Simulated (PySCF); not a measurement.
C$_{4}$F$_{5}$, charge -1, singlet, geometry from GFN2-xTB of the parent state (a state made from the parent by changing its charge) (in this run its highest filled SCF level lies above zero, so its values depend strongly on the basis, on diffuse functions most of all); SVWN5/STO-3G run with PySCF.

Input for PySCF:
```python
from pyscf import gto, scf, dft

mol = gto.M(
    atom='''
F     2.75303862    0.84141409    0.27355721
C     1.86621234   -0.12970003    0.44673461
F     2.38997822   -1.05521826    1.23957711
C     0.66828368   -0.14622884   -0.03593613
C    -0.54593179   -0.20717033   -0.61192545
F    -0.67920932   -0.79433365   -1.81482069
C    -1.71329410    0.29617516   -0.06241471
F    -2.89647638    0.23277077   -0.63157634
F    -1.75084455    0.89998307    1.10895717
''',
    basis='sto-3g',
    charge=-1,
    verbose=4,
)

mf = dft.RKS(mol)
mf.xc = 'lda,vwn'
mf.kernel()
```

Write the output that PySCF gives for this input, abridged.


```
PySCF version 2.14.0

[INPUT] verbose = 4
[INPUT] num. atoms = 9
[INPUT] num. electrons = 70
[INPUT] charge = -1
[INPUT] spin (= nelec alpha-beta = 2S) = 0
[INPUT] symmetry False subgroup None
[INPUT] Mole.unit = angstrom
[INPUT] Symbol           X                Y                Z      unit          X                Y                Z       unit  Magmom
[INPUT]  1 F      2.753038620000   0.841414090000   0.273557210000 AA    5.202489002151   1.590042187450   0.516948206300 Bohr   0.0
[INPUT]  2 C      1.866212340000  -0.129700030000   0.446734610000 AA    3.526630212884  -0.245097535048   0.844206063264 Bohr   0.0
[INPUT]  3 F      2.389978220000  -1.055218260000   1.239577110000 AA    4.516404279476  -1.994073513040   2.342461248180 Bohr   0.0
[INPUT]  4 C      0.668283680000  -0.146228840000  -0.035936130000 AA    1.262873128716  -0.276332459113  -0.067909443677 Bohr   0.0
[INPUT]  5 C     -0.545931790000  -0.207170330000  -0.611925450000 AA   -1.031661565794  -0.391495184836  -1.156371509151 Bohr   0.0
[INPUT]  6 F     -0.679209320000  -0.794333650000  -1.814820690000 AA   -1.283519596052  -1.501073050026  -3.429514069294 Bohr   0.0
[INPUT]  7 C     -1.713294100000   0.296175160000  -0.062414710000 AA   -3.237656619833   0.559689937299  -0.117946708044 Bohr   0.0
[INPUT]  8 F     -2.896476380000   0.232770770000  -0.631576340000 AA   -5.473547084472   0.439873005104  -1.193506309355 Bohr   0.0
[INPUT]  9 F     -1.750844550000   0.899983070000   1.108957170000 AA   -3.308616686187   1.700721519045   2.095625335173 Bohr   0.0

nuclear repulsion = 432.664813884241
number of shells = 27
number of NR pGTOs = 135
number of NR cGTOs = 45
basis = sto-3g
ecp = {}

******** <class 'pyscf.dft.rks.RKS'> ********
method = RKS
initial guess = minao
damping factor = 0
level_shift factor = 0
DIIS = <class 'pyscf.scf.diis.CDIIS'>
diis_start_cycle = 1
diis_space = 8
diis_damp = 0
SCF conv_tol = 1e-09
SCF conv_tol_grad = None
SCF max_cycles = 50
direct_scf = True
direct_scf_tol = 1e-13
XC library pyscf.dft.libxc version 7.1.2
    S. Lehtola, C. Steigemann, M. J. T. Oliveira, and M. A. L. Marques,  SoftwareX 7, 1–5 (2018)
XC functionals = lda,vwn
    P. A. M. Dirac,  Math. Proc. Cambridge Philos. Soc. 26, 376 (1930)
    F. Bloch,  Z. Phys. 57, 545 (1929)
    S. H. Vosko, L. Wilk, and M. Nusair,  Can. J. Phys. 58, 1200 (1980)
radial grids:
    Treutler-Ahlrichs [JCP 102, 346 (1995); DOI:10.1063/1.469408] (M4) radial grids

becke partition: Becke, JCP 88, 2547 (1988); DOI:10.1063/1.454033
pruning grids: <function nwchem_prune>
grids dens level: 3
symmetrized grids: False
atomic radii adjust function: <function treutler_atomic_radii_adjust>
small_rho_cutoff = 0
Set gradient conv threshold to 3.16228e-05
Initial guess from minao.
tot grids = 127784
init E= -639.448227753195
  HOMO = -0.19525504484351  LUMO = -0.0614336536295571  gap/eV = 3.64147
cycle= 1 E= -637.422388751349  delta_E= 2.03  |g|= 0.831  |ddm|= 4.95
  HOMO = 0.284553948662091  LUMO = 0.404846266660831  gap/eV = 3.27332
cycle= 2 E= -636.811675962306  delta_E= 0.611  |g|= 1.51  |ddm|= 3.21
  HOMO = 0.266777082916748  LUMO = 0.349428376338091  gap/eV = 2.24906
cycle= 3 E= -637.565970319429  delta_E= -0.754  |g|= 0.433  |ddm|= 2.82
  HOMO = 0.276845607693684  LUMO = 0.379079729712216  gap/eV = 2.78193
cycle= 4 E= -637.633542063902  delta_E= -0.0676  |g|= 0.0706  |ddm|= 0.767
  HOMO = 0.278428379511019  LUMO = 0.375761879666641  gap/eV = 2.64858
cycle= 5 E= -637.633472814877  delta_E= 6.92e-05  |g|= 0.069  |ddm|= 0.201
  HOMO = 0.275278785486771  LUMO = 0.375724429132642  gap/eV = 2.73327
cycle= 6 E= -637.635117390768  delta_E= -0.00164  |g|= 0.0107  |ddm|= 0.126
  HOMO = 0.276021063081266  LUMO = 0.374937547705695  gap/eV = 2.69165
cycle= 7 E= -637.63517091449  delta_E= -5.35e-05  |g|= 0.00415  |ddm|= 0.0321
  HOMO = 0.275880541372286  LUMO = 0.375104204812499  gap/eV = 2.70001
cycle= 8 E= -637.635177691054  delta_E= -6.78e-06  |g|= 0.00141  |ddm|= 0.00792
  HOMO = 0.275878711587464  LUMO = 0.375125280922327  gap/eV = 2.70064
cycle= 9 E= -637.635178432384  delta_E= -7.41e-07  |g|= 0.000226  |ddm|= 0.00225
  HOMO = 0.275878741627963  LUMO = 0.375137058897413  gap/eV = 2.70096
cycle= 10 E= -637.635178448447  delta_E= -1.61e-08  |g|= 9.61e-05  |ddm|= 0.000581
  HOMO = 0.2758799052236  LUMO = 0.375133593790777  gap/eV = 2.70083
cycle= 11 E= -637.635178452783  delta_E= -4.34e-09  |g|= 4.64e-06  |ddm|= 0.000206
  HOMO = 0.275880042808997  LUMO = 0.375133961030261  gap/eV = 2.70084
cycle= 12 E= -637.635178452796  delta_E= -1.32e-11  |g|= 1.25e-06  |ddm|= 1.31e-05
  HOMO = 0.275879932582585  LUMO = 0.37513370702452  gap/eV = 2.70083
Extra cycle  E= -637.635178452795  delta_E= 9.09e-13  |g|= 2.38e-06  |ddm|= 7.12e-06
converged SCF energy = -637.635178452795
```
